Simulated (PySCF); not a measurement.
C$_{2}$H$_{10}$AlNO (SMILES N.[CH3][Al]([CH3])[OH]), singlet, at a GFN2-xTB geometry (such geometries of metal compounds can be far from the true shape); DF-HF/pcseg-0 in PySCF.

Here is a job for PySCF.
```python
from pyscf import gto, scf

mol = gto.Mole()
mol.atom = '''
    Al   -0.017751    0.218587    0.203416
    C     1.980901    0.423906    0.237703
    H     2.514114   -0.501081    0.468919
    H     2.284842    1.137487    1.008284
    H     2.407000    0.803922   -0.696250
    C    -0.886596   -1.012217    1.533471
    H    -1.884472   -1.356078    1.243148
    H    -1.018220   -0.516488    2.498908
    H    -0.298111   -1.908670    1.743053
    O    -0.909872    1.483150   -0.389404
    H    -1.386625    2.265528   -0.618798
    N    -0.157730   -1.051423   -1.495277
    H    -1.136488   -1.249245   -1.671427
    H     0.337748   -1.925161   -1.366945
    H     0.228237   -0.567218   -2.298179
'''
mol.basis = 'pcseg-0'
mol.charge = 0
mol.spin = 0
mol.verbose = 4
mol.max_memory = 1800
mol.build()

mf = scf.RHF(mol)
mf = mf.density_fit(auxbasis='def2-universal-jkfit')
mf.kernel()
```

It wrote (shortened):

```
PySCF version 2.14.0

[INPUT] verbose = 4
[INPUT] num. atoms = 15
[INPUT] num. electrons = 50
[INPUT] charge = 0
[INPUT] spin (= nelec alpha-beta = 2S) = 0
[INPUT] symmetry False subgroup None
[INPUT] Mole.unit = angstrom
[INPUT] Symbol           X                Y                Z      unit          X                Y                Z       unit  Magmom
[INPUT]  1 Al    -0.017751000000   0.218587000000   0.203416000000 AA   -0.033544528437   0.413069564390   0.384400529355 Bohr   0.0
[INPUT]  2 C      1.980901000000   0.423906000000   0.237703000000 AA    3.743360369877   0.801066242560   0.449193568987 Bohr   0.0
[INPUT]  3 H      2.514114000000  -0.501081000000   0.468919000000 AA    4.750986905935  -0.946905856223   0.886128484605 Bohr   0.0
[INPUT]  4 H      2.284842000000   1.137487000000   1.008284000000 AA    4.317725617903   2.149538900253   1.905380615781 Bohr   0.0
[INPUT]  5 H      2.407000000000   0.803922000000  -0.696250000000 AA    4.548570781828   1.519192405513  -1.315721814228 Bohr   0.0
[INPUT]  6 C     -0.886596000000  -1.012217000000   1.533471000000 AA   -1.675423623135  -1.912812908629   2.897840209963 Bohr   0.0
[INPUT]  7 H     -1.884472000000  -1.356078000000   1.243148000000 AA   -3.561135969411  -2.562616023548   2.349209252301 Bohr   0.0
[INPUT]  8 H     -1.018220000000  -0.516488000000   2.498908000000 AA   -1.924156934555  -0.976020866624   4.722251730485 Bohr   0.0
[INPUT]  9 H     -0.298111000000  -1.908670000000   1.743053000000 AA   -0.563348144720  -3.606863562174   3.293892790602 Bohr   0.0
[INPUT] 10 O     -0.909872000000   1.483150000000  -0.389404000000 AA   -1.719408888410   2.802747301649  -0.735866911810 Bohr   0.0
[INPUT] 11 H     -1.386625000000   2.265528000000  -0.618798000000 AA   -2.620341487475   4.281227447534  -1.169358746429 Bohr   0.0
[INPUT] 12 N     -0.157730000000  -1.051423000000  -1.495277000000 AA   -0.298066501628  -1.986901511069  -2.825664010361 Bohr   0.0
[INPUT] 13 H     -1.136488000000  -1.249245000000  -1.671427000000 AA   -2.147651063855  -2.360730912482  -3.158539267203 Bohr   0.0
[INPUT] 14 H      0.337748000000  -1.925161000000  -1.366945000000 AA    0.638251219120  -3.638027035694  -2.583151677344 Bohr   0.0
[INPUT] 15 H      0.228237000000  -0.567218000000  -2.298179000000 AA    0.431305421492  -1.071886672924  -4.342928895227 Bohr   0.0

nuclear repulsion = 239.825496736653
number of shells = 20
number of NR pGTOs = 117
number of NR cGTOs = 69
basis = pcseg-0
ecp = {}

******** <class 'pyscf.df.df_jk.DFRHF'> ********
method = DFRHF
initial guess = minao
damping factor = 0
level_shift factor = 0
DIIS = <class 'pyscf.scf.diis.CDIIS'>
diis_start_cycle = 1
diis_space = 8
diis_damp = 0
SCF conv_tol = 1e-09
SCF conv_tol_grad = None
SCF max_cycles = 50
direct_scf = False
Set gradient conv threshold to 3.16228e-05
Initial guess from minao.
******** <class 'pyscf.df.df.DF'> ********
auxbasis = def2-universal-jkfit
init E= -451.991542548317
  HOMO = -0.283925050873564  LUMO = 0.048542812796267  gap/eV = 9.04691
cycle= 1 E= -451.917069320244  delta_E= 0.0745  |g|= 0.573  |ddm|= 3.32
  HOMO = -0.313685552641503  LUMO = 0.131010332572838  gap/eV = 12.10079
cycle= 2 E= -451.985743922038  delta_E= -0.0687  |g|= 0.301  |ddm|= 0.89
  HOMO = -0.347559864248348  LUMO = 0.140321071607635  gap/eV = 13.27592
cycle= 3 E= -452.001565293022  delta_E= -0.0158  |g|= 0.0477  |ddm|= 0.274
  HOMO = -0.354428099026553  LUMO = 0.144058278072482  gap/eV = 13.56451
cycle= 4 E= -452.002341898743  delta_E= -0.000777  |g|= 0.00607  |ddm|= 0.0911
  HOMO = -0.352718595767943  LUMO = 0.144270682169126  gap/eV = 13.52377
cycle= 5 E= -452.002358353706  delta_E= -1.65e-05  |g|= 0.00224  |ddm|= 0.0137
  HOMO = -0.353116195652865  LUMO = 0.144355371585055  gap/eV = 13.53689
cycle= 6 E= -452.002360330169  delta_E= -1.98e-06  |g|= 0.000563  |ddm|= 0.00451
  HOMO = -0.353231222397923  LUMO = 0.144323884672985  gap/eV = 13.53916
cycle= 7 E= -452.002360514098  delta_E= -1.84e-07  |g|= 0.000127  |ddm|= 0.00172
  HOMO = -0.353222609397896  LUMO = 0.144333623583763  gap/eV = 13.53919
cycle= 8 E= -452.002360522601  delta_E= -8.5e-09  |g|= 3.69e-05  |ddm|= 0.000309
  HOMO = -0.353228101930599  LUMO = 0.144331776707615  gap/eV = 13.53929
cycle= 9 E= -452.002360523197  delta_E= -5.95e-10  |g|= 8.8e-06  |ddm|= 8.42e-05
  HOMO = -0.35322674212626  LUMO = 0.144332167130627  gap/eV = 13.53927
Extra cycle  E= -452.002360523234  delta_E= -3.74e-11  |g|= 3.69e-06  |ddm|= 1.47e-05
converged SCF energy = -452.002360523234
```
